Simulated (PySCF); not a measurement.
Work out the structure from these simulated measurements.

Formula: C4H2Cl2F2.

* Rotational structure: rotational constants A, B, C: 2.666, 0.592, 0.531 GHz [GFN2-xTB]
* NMR, other nuclei: isotropic shieldings of nuclei other than C and H, by class: 219 (2 F), 504 (1 Cl), 798 (1 Cl) ppm [GIAO PBE0/pcSseg-1]
* Dipole: 2.63 D [PBE0/def2-SVPD]
* UV, strongest line: among the 6 lowest singlet transitions: S2 at 5.93 eV (209 nm, f = 0.092) [TDDFT PBE0/def2-SVPD]
* UV, first state: lowest singlet excitation: 5.65 eV (220 nm, f = 0.000) [TDDFT PBE0/def2-SVPD]
* 13C NMR: chemical shifts (computed TMS as zero) by class: 126.6 (1 C), 94.6 (1 C), 84.5 (1 C), 36.2 (1 C) ppm [GIAO PBE0/pcSseg-1]
* 1H NMR: chemical shifts (computed TMS as zero) by class: 4.35 (2 H) ppm [GIAO PBE0/pcSseg-1]

The electronic properties come from PySCF, for the isolated species, density fitting. Levels stand in brackets. NMR shifts are as computed; neighbouring signals can stand in another order in a measured spectrum. Isolated species at its GFN2-xTB geometry, gas phase. NMR values are class means; diastereotopic atoms form classes of their own.

Problem. What is the compound? Reason from the data.

Solution. Numbering: `[F:1][C:2]([F:3])([Cl:4])[C:5]#[C:6][CH2:7][Cl:8]`. Its formula, C4H2Cl2F2, gives 2 degrees of unsaturation: 0 rings and 2 π bonds in the structure found. 4 carbons fall into 4 classes; from least to most shielded: CF2 carbon [C2] (126.6 ppm), alkyne carbon [C6] (94.6 ppm), alkyne carbon [C5] (84.5 ppm), sp3 C–Cl carbon [C7] (36.2 ppm). All hydrogens form one class (4.35 ppm): methylene hydrogen. The other shieldings belong to: 219 ppm, fluorine of a CF2 group [F1/F3]; 504 ppm, chlorine on a fluorinated carbon [Cl4]; 798 ppm, alkyl chlorine [Cl8]. S1 is mainly HOMO−1→LUMO (weight 0.85); the largest Löwdin shares of the orbital it empties are 0.32 on the alkyl chlorine, 0.22 on an alkyne carbon, 0.18 on an alkyne carbon and 0.10 on the sp3 C–Cl carbon, of the orbital it fills 0.21 on the alkyl chlorine, 0.17 on each of 2 atoms of one kind (alkyne carbon) and 0.17 on the chlorine on a fluorinated carbon. The optimised geometry has point group Cs and is an asymmetric top. Structure: `FC(F)(Cl)C#CCCl`. The assignments are read from this structure; whether some other isomer fits the data as well wasn't checked.

Wall-clock times with 10 atoms in the input: PBE0/pcSseg-1 NMR shielding, 18 s; TDDFT PBE0/def2-SVPD, 28 s. They ran on one thread of Arm Neoverse V1. This isn't a like-for-like benchmark. The hosts were shared with other jobs, which can slow a run.
